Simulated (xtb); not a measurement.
H3B3Cl2N3, charge +1, singlet, from a rough starting geometry (a state made from the parent by changing its charge); xtb with GFN2-xTB.

The xtb input:
```
$ xtb mol.xyz --gfn 2 --chrg 1 --opt vtight --json

# file mol.xyz
11

Cl    -2.66823211     1.26706163     0.54681471
B     -1.26430943     0.40821007     0.19714890
N     -1.28180313    -0.96021484    -0.38270770
B     -0.03240348    -1.40251868    -0.56641369
N      1.18179406    -0.99199103    -0.38263088
B      1.28732921     0.33840790     0.13019190
Cl     2.79193528     1.07768108     0.45871007
N      0.01666426     1.07388232     0.44487633
H     -2.14490808    -1.40294294    -0.52698789
H      2.10398085    -1.46216387    -0.57763976
H      0.05576828     1.90208404     0.80829214
```

The log (banner, timings and long lists left out):

```
   ID    Z sym.   atoms
    1   17 Cl     1, 7
    2    5 B      2, 4, 6
    3    7 N      3, 5, 8
    4    1 H      9-11

           -------------------------------------------------
          |                Calculation Setup                |
           -------------------------------------------------

           -------------------------------------------------
          |                 G F N 2 - x T B                 |
           -------------------------------------------------

          ...................................................
          :                      SETUP                      :
          :.................................................:
          :  # basis functions                  47          :
          :  # atomic orbitals                  45          :
          :  # shells                           21          :
          :  # electrons                        40          :
          :  max. iterations                   250          :
          :  Hamiltonian                  GFN2-xTB          :
          :  restarted?                      false          :
          :  GBSA solvation                  false          :
          :  PC potential                    false          :
          :  electronic temp.          300.0000000     K    :
          :  accuracy                    1.0000000          :
          :  -> integral cutoff          0.2500000E+02      :
          :  -> integral neglect         0.1000000E-07      :
          :  -> SCF convergence          0.1000000E-05 Eh   :
          :  -> wf. convergence          0.1000000E-03 e    :
          :  Broyden damping             0.4000000          :
          :  net charge                          1          :
          :  unpaired electrons                  0          :
          ...................................................

 iter      E             dE          RMSdq      gap      omega  full diag
   1    -22.9778772 -0.229779E+02  0.101E+01    4.02       0.0  T
   2    -23.0598133 -0.819361E-01  0.615E+00    1.98       1.0  T
   3    -23.0503690  0.944433E-02  0.181E+00    3.18       1.0  T
   4    -23.0745392 -0.241702E-01  0.734E-01    2.04       1.0  T
   5    -23.0779544 -0.341518E-02  0.457E-01    2.40       1.0  T
   6    -23.0780880 -0.133570E-03  0.177E-01    2.32       1.0  T
   7    -23.0784604 -0.372399E-03  0.555E-02    2.31       1.0  T
   8    -23.0784663 -0.590048E-05  0.423E-02    2.31       1.0  T
   9    -23.0784637  0.252363E-05  0.302E-02    2.30       1.0  T
  10    -23.0784726 -0.885833E-05  0.121E-02    2.31       2.5  T
  11    -23.0784692  0.339867E-05  0.173E-02    2.32       1.7  T
  12    -23.0784730 -0.382543E-05  0.487E-03    2.31       6.2  T
  13    -23.0784733 -0.267423E-06  0.198E-03    2.31      15.2  T
  14    -23.0784733 -0.101690E-07  0.151E-03    2.31      20.0  T
  15    -23.0784733 -0.148394E-07  0.102E-03    2.31      29.7  T
  16    -23.0784733 -0.131477E-07  0.850E-05    2.31     354.6  T
  17    -23.0784733 -0.981260E-11  0.444E-05    2.31     678.6  T

   *** convergence criteria satisfied after 17 iterations ***

         :::::::::::::::::::::::::::::::::::::::::::::::::::::
         ::                     SUMMARY                     ::
         :::::::::::::::::::::::::::::::::::::::::::::::::::::
         :: total energy             -22.852235758652 Eh    ::
         :: gradient norm              0.250308029613 Eh/a0 ::
         :: HOMO-LUMO gap              2.310951389107 eV    ::
         ::.................................................::
         :: SCC energy               -23.078461262850 Eh    ::
         :: -> isotropic ES            0.180384974943 Eh    ::
         :: -> anisotropic ES         -0.005150668903 Eh    ::
         :: -> anisotropic XC          0.001717173249 Eh    ::
         :: -> dispersion             -0.008813920151 Eh    ::
         :: repulsion energy           0.226225504199 Eh    ::
         :: add. restraining           0.000000000000 Eh    ::
         :: total charge               1.000000000000 e     ::
         :::::::::::::::::::::::::::::::::::::::::::::::::::::

      -----------------------------------------------------------
     |                   =====================                   |
     |                        A N C O P T                        |
     |                   =====================                   |
     |               Approximate Normal Coordinate               |
     |                Rational Function Optimizer                |
      -----------------------------------------------------------
      -----------------------------------------------------------
     |                   =====================                   |
     |                        A N C O P T                        |
     |                   =====================                   |
     |               Approximate Normal Coordinate               |
     |                Rational Function Optimizer                |
      -----------------------------------------------------------

          ...................................................
          :                      SETUP                      :
          :.................................................:
          :   optimization level         verytight          :
          :   max. optcycles                   220          :
          :   ANC micro-cycles                  20          :
          :   degrees of freedom                27          :
          :.................................................:
          :   RF solver                   davidson          :
          :   write xtbopt.log                true          :
          :   linear?                        false          :
          :   energy convergence         0.1000000E-06 Eh   :
          :   grad. convergence          0.2000000E-03 Eh/α :
          :   maxmium RF displ.          1.0000000          :
          :   Hlow (freq-cutoff)         0.1000000E-01      :
[...]
 * total energy  :   -22.8522358 Eh     change       -0.5453415E-11 Eh
 * total energy  :   -22.8731643 Eh     change       -0.2092854E-01 Eh
 * total energy  :   -22.8760061 Eh     change       -0.2841848E-02 Eh
 * total energy  :   -22.8763498 Eh     change       -0.3436718E-03 Eh
 * total energy  :   -22.8764188 Eh     change       -0.6896556E-04 Eh
 * total energy  :   -22.8764393 Eh     change       -0.2047953E-04 Eh
 * total energy  :   -22.8764440 Eh     change       -0.4740933E-05 Eh
 * total energy  :   -22.8764450 Eh     change       -0.9813299E-06 Eh
 * total energy  :   -22.8764452 Eh     change       -0.1879279E-06 Eh
 * total energy  :   -22.8764452 Eh     change       -0.6328997E-07 Eh
   *** GEOMETRY OPTIMIZATION CONVERGED AFTER 10 ITERATIONS ***
         :: total energy             -22.876445236461 Eh    ::
[...]
         :: HOMO-LUMO gap              2.566140151863 eV    ::
         ::.................................................::
         :: SCC energy               -23.071825719489 Eh    ::
         :: -> isotropic ES            0.178933857083 Eh    ::
         :: -> anisotropic ES         -0.004326695607 Eh    ::
         :: -> anisotropic XC          0.002461014957 Eh    ::
         :: -> dispersion             -0.008822750165 Eh    ::
         :: repulsion energy           0.195380483028 Eh    ::
         :: add. restraining           0.000000000000 Eh    ::
         :: total charge               1.000000000000 e     ::
         :::::::::::::::::::::::::::::::::::::::::::::::::::::

           -------------------------------------------------
          |                Property Printout                |
           -------------------------------------------------

    * Orbital Energies and Occupations

         #    Occupation            Energy/Eh            Energy/eV
      -------------------------------------------------------------
         1        2.0000           -1.1948118             -32.5125
       ...           ...                  ...                  ...
         8        2.0000           -0.7471535             -20.3311
         9        2.0000           -0.7226309             -19.6638
        10        2.0000           -0.7096302             -19.3100
        11        2.0000           -0.7057779             -19.2052
        12        2.0000           -0.6935589             -18.8727
        13        2.0000           -0.6524266             -17.7534
        14        2.0000           -0.6500673             -17.6892
        15        2.0000           -0.6499007             -17.6847
        16        2.0000           -0.6335806             -17.2406
        17        2.0000           -0.5954935             -16.2042
        18        2.0000           -0.5891649             -16.0320
        19        2.0000           -0.5870452             -15.9743
        20        2.0000           -0.5804928             -15.7960 (HOMO)
        21                         -0.4861889             -13.2299 (LUMO)
        22                         -0.4092617             -11.1366
        23                         -0.4034653             -10.9789
        24                         -0.3187146              -8.6727
        25                         -0.2091329              -5.6908
        26                         -0.1901965              -5.1755
        27                         -0.1892256              -5.1491
        28                         -0.1527860              -4.1575
        29                         -0.1507829              -4.1030
        30                         -0.1362854              -3.7085
        31                         -0.1361786              -3.7056
       ...                                ...                  ...
        45                          0.5565458              15.1444
      -------------------------------------------------------------
                  HL-Gap            0.0943039 Eh            2.5661 eV
             Fermi-level           -0.5333408 Eh          -14.5129 eV

     #   Z          covCN         q      C6AA      α(0)
     1  17 Cl       0.848    -0.087   101.791    15.435
     2   5 B        2.577     0.371    16.760     6.981
     3   7 N        2.552    -0.228    26.023     7.576
     4   5 B        1.825     0.391    32.803    12.065
     5   7 N        2.552    -0.228    26.023     7.576
     6   5 B        2.577     0.371    16.760     6.981
     7  17 Cl       0.848    -0.087   101.792    15.435
     8   7 N        2.561    -0.278    27.215     7.748
     9   1 H        0.860     0.264     0.832     1.429
    10   1 H        0.860     0.264     0.832     1.429
    11   1 H        0.860     0.248     0.892     1.480

 Mol. C6AA /au·bohr⁶  :       2710.266140
 Mol. C8AA /au·bohr⁸  :      89368.751540
 Mol. α(0) /au        :         84.132694

Wiberg/Mayer (AO) data.
largest (>0.10) Wiberg bond orders for each atom

 ---------------------------------------------------------------------------
     #   Z sym  total        # sym  WBO       # sym  WBO       # sym  WBO
 ---------------------------------------------------------------------------
     1  17 Cl   1.384 --     2 B    1.207
     2   5 B    3.486 --     8 N    1.219     1 Cl   1.207     3 N    0.938
     3   7 N    3.535 --     4 B    1.534     2 B    0.938     9 H    0.897
     4   5 B    3.338 --     3 N    1.534     5 N    1.534
     5   7 N    3.535 --     4 B    1.534     6 B    0.938    10 H    0.897
     6   5 B    3.486 --     8 N    1.219     7 Cl   1.206     5 N    0.938
     7  17 Cl   1.384 --     6 B    1.206
     8   7 N    3.515 --     2 B    1.219     6 B    1.219    11 H    0.910
     9   1 H    0.930 --     3 N    0.897
    10   1 H    0.930 --     5 N    0.897
    11   1 H    0.939 --     8 N    0.910
 ---------------------------------------------------------------------------

Topologies differ in total number of bonds
Writing topology from bond orders to xtbtopo.mol

molecular dipole:
                 x           y           z       tot (Debye)
 q only:       -0.024      -1.035      -0.386
   full:       -0.031      -1.266      -0.481       3.444
molecular quadrupole (traceless):
                xx          xy          yy          xz          yz          zz
 q only:        1.556       0.099       3.624       0.008       4.239      -5.180
  q+dip:        2.806       0.119       4.802      -0.001       5.989      -7.608
   full:        0.692       0.186       5.527       0.040       5.663      -6.219

optimized geometry written to: xtbopt.xyz

           -------------------------------------------------
          | TOTAL ENERGY              -22.876445236461 Eh   |
          | GRADIENT NORM               0.000122472871 Eh/α |
          | HOMO-LUMO GAP               2.566140151863 eV   |
           -------------------------------------------------
```
